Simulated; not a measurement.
Reactions of CH4AlFS, SMILES `[CH3][Al]([F])[SH]`.

Gas-phase electronic energies from the program, PBE0-D4/def2-TZVP geometries. CCSD(T)/CBS is the MP2 limit (def2-TZVPP, def2-QZVPP) plus CCSD(T) − MP2 in def2-TZVPP, frozen cores. This one scheme is used for every species. Functionals use def2-TZVPP. Elements past krypton have def2 core potentials. For Ga, Mo outer-core shells are correlated without core-valence functions, which leaves a few kJ/mol of doubt a bond. Scalar relativity is left out up to krypton. One conformer a species, not always the lowest.

```csv
reaction,ωB97M-V (eV)
`[CH3][Al]([F])[SH]` + `F[SiH3]` → `[CH3][Al]([F])[SiH2]F` + H₂S,1.33
`[CH3][Al]([F])[SH]` + `N=[CH][GaH][NH2]` → `N=[CH][Al]([F])[SH]` + `[CH3][GaH][NH2]`,0.02
`[CH3][Al]([F])[SH]` + `N[SiH3]` → `[CH3][Al]([F])[NH][SiH3]` + H₂S,0.09
`[CH3][Al]([F])[SH]` + `OBS` → `[F][Al]([SH])[SH]` + `CBO`,-0.40
`[CH3][Al]([F])[SH]` + HCl → `[F][Al]([SH])[Cl]` + CH₄,-1.61
`[CH3][Al]([F])[SH]` + `[NH2][Mo]([OH])(=[S])=[S]` → `[CH3][Al]([NH2])[SH]` + `[OH][Mo]([F])(=[S])=[S]`,0.55
`[CH3][Al]([F])[SH]` + `OC(=S)N[SiH3]` → `[CH3][Al]([F])[NH][SiH3]` + `OC(=S)S`,0.71
`[CH3][Al]([F])[SH]` + CH₃OH → `C[O][Al]([CH3])[F]` + H₂S,-0.25
`[CH3][Al]([F])[SH]` + SiH₄ → `[F][Al]([SiH3])[SH]` + CH₄,-0.02
`[CH3][Al]([F])[SH]` + `C[O][Ga]([F])[SH]` → `C[O][Al]([CH3])[F]` + `[F][Ga]([SH])[SH]`,-0.64
```

Q: Give the CCSD(T)/CBS values in the same order. (Estimate.)

A: the program gave: 1.31, 0.01, 0.08, -0.42, -1.63, 0.64, 0.66, -0.23, -0.08, -0.60 eV.

Largest T1 diagnostic: 0.025, for `[OH][Mo]([F])(=[S])=[S]`.

Wall-clock times of runs on species here (2 to 12 atoms): PBE0-D4/def2-TZVPP single point (26 runs), 0.2 to 4.9 s each on 2 to 4 threads; PBE0-D4/def2-TZVP vibrational analysis (23 runs), 1.5 s to 3.5 min each on 2 to 4 threads, plus one NVIDIA H100 GPU for 2 of the runs. They ran on various AMD EPYC, Arm Neoverse and Intel Xeon processors (where recorded). Some hosts and some GPUs were shared, and the program was a development build.
